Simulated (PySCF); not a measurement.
# Correlation energy of At²⁺ (astatine, charge +2)

Starting occupation: [Xe] 4f14 5d10 6s2 6p3, 6p1/2 with m_j = -1/2, +1/2, 6p3/2 with m_j = +3/2. All numbers are calculated (PySCF 2.14, X2C-1e with screened-nucleus spin-orbit coupling, Gaussian nucleus, in x2c-TZVPPall-2c with one added diffuse shell each of s, p, d, f type (12s12p10d4f, 126 functions)). Frozen: [Xe] 4f14; 15 electrons correlated; the 42 highest virtual spinors left out.

MP2 pair energies summed by pair of shells (mhartree):

| pair | energy | share (%) |
| --- | --- | --- |
| 5d3/2-5d5/2 | -120.23 | 27.4 |
| 5d5/2-5d5/2 | -88.56 | 20.2 |
| 5d5/2-6s1/2 | -40.36 | 9.2 |
| 5d3/2-5d3/2 | -37.87 | 8.6 |
| 5d5/2-6p1/2 | -29.21 | 6.7 |
| 5d3/2-6s1/2 | -25.57 | 5.8 |
| 5d3/2-6p1/2 | -18.89 | 4.3 |
| 6p1/2-6s1/2 | -18.03 | 4.1 |
| 5d5/2-6p3/2 | -13.48 | 3.1 |
| 6p3/2-6s1/2 | -11.14 | 2.5 |
| 6p1/2-6p3/2 | -9.47 | 2.2 |
| 6p1/2-6p1/2 | -9.13 | 2.1 |
| 6s1/2-6s1/2 | -8.67 | 2.0 |
| 5d3/2-6p3/2 | -8.11 | 1.8 |

Total MP2 correlation energy: -438.72 mhartree.

The virtual space was cut to 108 spinors, which keep -438.54 of the -438.72 mhartree of MP2 correlation.

```json
{"level": "CCSD", "correlation energy (mhartree)": "-410.95"}
{"level": "(T)", "correlation energy (mhartree)": "-5.86"}
{"level": "CCSD(T)", "correlation energy (mhartree)": "-416.81"}
```

Diagnostics: T1 = 0.017, largest double amplitude 0.086.

Cost of the coupled-cluster step: 830 s of wall time on 4 threads of AMD EPYC 7R43 64-Core Processor (shared host), for 15 occupied and 108 virtual spinors.

Iterations:

```
Init t2, MP2 energy = -0.438543514316869
CCSD nocc = 15, nmo = 123
Init t2, MP2 energy = -0.438543514316869
Init E_corr(GCCSD) = -0.438543514316869
cycle = 1  E_corr(GCCSD) = -0.40144995568026  dE = 0.0370935586  norm(t1,t2) = 0.046573
cycle = 2  E_corr(GCCSD) = -0.409599479319401  dE = -0.00814952364  norm(t1,t2) = 0.0190791
cycle = 3  E_corr(GCCSD) = -0.409360763276699  dE = 0.000238716043  norm(t1,t2) = 0.0141312
cycle = 4  E_corr(GCCSD) = -0.411234570590488  dE = -0.00187380731  norm(t1,t2) = 0.00988639
cycle = 5  E_corr(GCCSD) = -0.410826984278924  dE = 0.000407586312  norm(t1,t2) = 0.00438439
cycle = 6  E_corr(GCCSD) = -0.410938507618252  dE = -0.000111523339  norm(t1,t2) = 0.00156773
cycle = 7  E_corr(GCCSD) = -0.410959854830968  dE = -2.13472127e-05  norm(t1,t2) = 0.000458153
cycle = 8  E_corr(GCCSD) = -0.410941943689036  dE = 1.79111419e-05  norm(t1,t2) = 0.000186002
cycle = 9  E_corr(GCCSD) = -0.410947898685861  dE = -5.95499682e-06  norm(t1,t2) = 0.000110433
cycle = 10  E_corr(GCCSD) = -0.410946062983207  dE = 1.83570265e-06  norm(t1,t2) = 6.16925e-05
cycle = 11  E_corr(GCCSD) = -0.410947383759046  dE = -1.32077584e-06  norm(t1,t2) = 9.81428e-06
cycle = 12  E_corr(GCCSD) = -0.410946789096618  dE = 5.94662428e-07  norm(t1,t2) = 1.78624e-06
cycle = 13  E_corr(GCCSD) = -0.410946868808747  dE = -7.97121285e-08  norm(t1,t2) = 4.54526e-07
cycle = 14  E_corr(GCCSD) = -0.410946862934062  dE = 5.87468468e-09  norm(t1,t2) = 2.2747e-07
GCCSD converged
E(GCCSD) = -22897.37345390961  E_corr = -0.410946862934062
```

This basis was not built for core-valence correlation, so the inner-shell part is incomplete.
